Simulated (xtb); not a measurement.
C$_{4}$H$_{12}$N$_{2}$Sb, charge +2, doublet, at a GFN2-xTB geometry of the parent state (a state made from the parent by changing its charge; the spin is typed, not shown lowest); GFN1-xTB in xtb.

Here is a job for xtb.
```
$ xtb mol.xyz --gfn 1 --chrg 2 --uhf 1 --json

# file mol.xyz
19

Sb    -0.14650279    -0.09634215     0.77214499
N     -0.06896390     1.56279240    -0.29011579
C     -0.30634974     1.71613243    -1.70596610
C      0.16489784     2.81966951     0.39192350
H     -1.05302182     2.49861114    -1.86086738
H      0.60193205     2.01726531    -2.23426893
H     -0.68699595     0.79030343    -2.12997195
H      1.08527856     3.28091522     0.02455244
H     -0.65846276     3.51339165     0.20895256
H      0.26260304     2.66062157     1.46624827
N      0.23929888    -1.45077788    -0.60763710
C     -0.16808084    -2.82176269    -0.37514750
C      0.97826072    -1.27427496    -1.83535019
H     -0.87210739    -3.14073106    -1.14807412
H      0.69616818    -3.48859607    -0.40767951
H     -0.65393944    -2.91796951     0.59629572
H      1.76493897    -2.03044509    -1.89130198
H      0.33636957    -1.40022586    -2.71106293
H      1.44416626    -0.29237831    -1.86070476
```

It wrote (shortened):

```
   ID    Z sym.   atoms
    1   51 Sb     1
    2    7 N      2, 11
    3    6 C      3, 4, 12, 13
    4    1 H      5-10, 14-19

           -------------------------------------------------
          |                Calculation Setup                |
           -------------------------------------------------

           -------------------------------------------------
          |                 G F N 1 - x T B                 |
           -------------------------------------------------

          ...................................................
          :                      SETUP                      :
          :.................................................:
          :  # basis functions                  58          :
          :  # atomic orbitals                  57          :
          :  # shells                           39          :
          :  # electrons                        41          :
          :  # halogen bonds                     0          :
          :  max. iterations                   250          :
          :  Hamiltonian                  GFN1-xTB          :
          :  restarted?                      false          :
          :  GBSA solvation                  false          :
          :  PC potential                    false          :
          :  electronic temp.          300.0000000     K    :
          :  accuracy                    1.0000000          :
          :  -> integral cutoff          0.2500000E+02      :
          :  -> integral neglect         0.1000000E-07      :
          :  -> SCF convergence          0.1000000E-05 Eh   :
          :  -> wf. convergence          0.2000000E-04 e    :
          :  Broyden damping             0.4000000          :
          :  net charge                          2          :
          :  unpaired electrons                  1          :
          ...................................................

 iter      E             dE          RMSdq      gap      omega  full diag
   1    -22.8042016 -0.228042E+02  0.673E+00    1.24       0.0  T
   2    -22.8369865 -0.327849E-01  0.501E+00    2.27       1.0  T
   3    -22.7612773  0.757093E-01  0.309E+00    0.88       1.0  T
   4    -22.8926257 -0.131348E+00  0.124E+00    1.88       1.0  T
   5    -22.9232556 -0.306299E-01  0.103E-01    1.44       1.0  T
   6    -22.9233232 -0.675806E-04  0.236E-02    1.45       1.0  T
   7    -22.9233345 -0.113148E-04  0.338E-03    1.46       6.8  T
   8    -22.9233345 -0.281981E-07  0.110E-03    1.46      20.8  T
   9    -22.9233345 -0.335671E-08  0.319E-04    1.46      72.0  T
  10    -22.9233345 -0.388681E-09  0.986E-05    1.46     232.6  T
  11    -22.9233345 -0.400814E-09  0.155E-05    1.46    1476.1  T

   *** convergence criteria satisfied after 11 iterations ***

         :::::::::::::::::::::::::::::::::::::::::::::::::::::
         ::                     SUMMARY                     ::
         :::::::::::::::::::::::::::::::::::::::::::::::::::::
         :: total energy             -22.679389291778 Eh    ::
         :: gradient norm              0.059130071419 Eh/a0 ::
         :: HOMO-LUMO gap              1.456545723424 eV    ::
         ::.................................................::
         :: SCC energy               -22.923334534409 Eh    ::
         :: -> electrostatic           0.396569975773 Eh    ::
         :: repulsion energy           0.252375271584 Eh    ::
         :: dispersion energy         -0.008430028953 Eh    ::
         :: halogen bond corr.         0.000000000000 Eh    ::
         :: add. restraining           0.000000000000 Eh    ::
         :: total charge               2.000000000000 e     ::
         :::::::::::::::::::::::::::::::::::::::::::::::::::::

           -------------------------------------------------
          |                Property Printout                |
           -------------------------------------------------

    * Orbital Energies and Occupations

         #    Occupation            Energy/Eh            Energy/eV
      -------------------------------------------------------------
         1        2.0000           -1.2992221             -35.3536
       ...           ...                  ...                  ...
         9        2.0000           -0.9109713             -24.7888
        10        2.0000           -0.9084854             -24.7211
        11        2.0000           -0.9026669             -24.5628
        12        2.0000           -0.8960830             -24.3837
        13        2.0000           -0.8944725             -24.3398
        14        2.0000           -0.8532938             -23.2193
        15        2.0000           -0.8500687             -23.1315
        16        2.0000           -0.8425717             -22.9275
        17        2.0000           -0.8358652             -22.7451
        18        2.0000           -0.8333820             -22.6775
        19        2.0000           -0.8326999             -22.6589
        20        2.0000           -0.7985003             -21.7283
        21        1.0000           -0.7677395             -20.8913 (HOMO)
        22                         -0.7142124             -19.4347 (LUMO)
        23                         -0.6000215             -16.3274
        24                         -0.5800503             -15.7840
        25                         -0.5190239             -14.1234
        26                         -0.5029380             -13.6856
        27                         -0.4766632             -12.9707
        28                         -0.4709827             -12.8161
        29                         -0.4534079             -12.3379
        30                         -0.4315962             -11.7443
        31                         -0.3945755             -10.7369
        32                         -0.3917108             -10.6590
       ...                                ...                  ...
        57                          0.2344664               6.3802
      -------------------------------------------------------------
                  HL-Gap            0.0535271 Eh            1.4565 eV
             Fermi-level           -0.7620479 Eh          -20.7364 eV

  Mulliken/CM5 charges         n(s)   n(p)   n(d)
     1Sb    0.71229  0.90128   1.959  2.222  0.107
     2N    -0.16421 -0.45537   1.549  3.615  0.000
     3C     0.04877 -0.03981   1.014  2.937  0.000
     4C     0.05874 -0.02985   1.019  2.923  0.000
     5H     0.13183  0.19393   0.868  0.000  0.000
     6H     0.12531  0.18628   0.875  0.000  0.000
     7H     0.07448  0.13985   0.926  0.000  0.000
     8H     0.13949  0.20070   0.861  0.000  0.000
     9H     0.13063  0.19194   0.869  0.000  0.000
    10H     0.09882  0.16170   0.901  0.000  0.000
    11N    -0.16421 -0.45537   1.549  3.615  0.000
    12C     0.05874 -0.02985   1.019  2.923  0.000
    13C     0.04877 -0.03981   1.014  2.937  0.000
    14H     0.13949  0.20070   0.861  0.000  0.000
    15H     0.13063  0.19194   0.869  0.000  0.000
    16H     0.09882  0.16170   0.901  0.000  0.000
    17H     0.13183  0.19393   0.868  0.000  0.000
    18H     0.12531  0.18628   0.875  0.000  0.000
    19H     0.07448  0.13985   0.926  0.000  0.000

Wiberg/Mayer (AO) data.
largest (>0.10) Wiberg bond orders for each atom

 ---------------------------------------------------------------------------
     #   Z sym  total        # sym  WBO       # sym  WBO       # sym  WBO
 ---------------------------------------------------------------------------
     1  51 Sb   2.909 --    11 N    1.248     2 N    1.248
     2   7 N    3.470 --     1 Sb   1.248     4 C    0.998     3 C    0.998
                            11 N    0.106
     3   6 C    3.917 --     2 N    0.998     7 H    0.974     5 H    0.929
                             6 H    0.918
     4   6 C    3.903 --     2 N    0.998    10 H    0.957     9 H    0.930
                             8 H    0.905
     5   1 H    0.980 --     3 C    0.929
     6   1 H    0.983 --     3 C    0.918
     7   1 H    0.997 --     3 C    0.974
     8   1 H    0.972 --     4 C    0.905
     9   1 H    0.976 --     4 C    0.930
    10   1 H    0.987 --     4 C    0.957
    11   7 N    3.470 --     1 Sb   1.248    12 C    0.998    13 C    0.998
                             2 N    0.106
    12   6 C    3.903 --    11 N    0.998    16 H    0.957    15 H    0.930
                            14 H    0.905
    13   6 C    3.917 --    11 N    0.998    19 H    0.974    17 H    0.929
                            18 H    0.918
    14   1 H    0.972 --    12 C    0.905
    15   1 H    0.976 --    12 C    0.930
    16   1 H    0.987 --    12 C    0.957
    17   1 H    0.980 --    13 C    0.929
    18   1 H    0.983 --    13 C    0.918
    19   1 H    0.997 --    13 C    0.974
 ---------------------------------------------------------------------------

Topologies differ in total number of bonds
Writing topology from bond orders to xtbtopo.mol

 dipole moment from electron density (au)
     X       Y       Z
   0.2840   0.1867  -1.4966  total (Debye):    3.901

           -------------------------------------------------
          | TOTAL ENERGY              -22.679389291778 Eh   |
          | GRADIENT NORM               0.059130071419 Eh/α |
          | HOMO-LUMO GAP               1.456545723424 eV   |
           -------------------------------------------------

normal termination of xtb
```
